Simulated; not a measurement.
Species: Al4+. Configuration: [He] 2s2 2p5.

Method: Dirac Kohn-Sham, RPBE, spin-unpolarised, spherical densities, finite nucleus; open shells are shared between the two j in proportion to 2j + 1; Fermi nuclear charge, rms radius 3.061 fm; computed with a radial shooting solver on a logarithmic mesh with Libxc functionals.

Energy parts (Ry):
| part | energy |
|---|---|
| total | -472.78383 |
| kinetic | 474.01421 |
| electron-nucleus | -1084.82389 |
| Hartree | 171.43921 |
| exchange-correlation | -33.41336 |

Orbitals (lengths in bohr, moments of r in powers of bohr; r(max) is where P^2 peaks):
| orbital | occ. | eigenvalue (Ry) | r(max) | <1/r> |
|---|---|---|---|---|
| 1s1/2 | 2 | -116.9435 | 0.07831 | 12.64 |
| 2s1/2 | 2 | -12.96852 | 0.4877 | 2.427 |
| 2p1/2 | 1.66667 | -10.21136 | 0.4154 | 2.323 |
| 2p3/2 | 3.33333 | -10.17529 | 0.4168 | 2.313 |

The highest occupied level is 2p3/2 at -138.44 eV. For comparison, the ionisation energy in NIST's Atomic Spectra Database is 153.83 eV (semi-empirical). In exact Kohn-Sham theory the highest level is minus the ionisation energy, but local and semilocal functionals leave it too shallow, through self-interaction and a potential that decays too fast; potentials with the right tail come closer. The electron density at the nucleus is 1506 e/bohr^3. Summed over all electrons, <r^2> = 2.909 bohr^2, which gives a Langevin (diamagnetic) susceptibility term of -2.3 x 10^-6 cm^3/mol.

Beside tabulated values, note that spin-unpolarised runs miss the spin-polarisation part of the exchange energy of open shells.

The run behind this needed 0.06 s of wall time on one thread (processor not recorded).
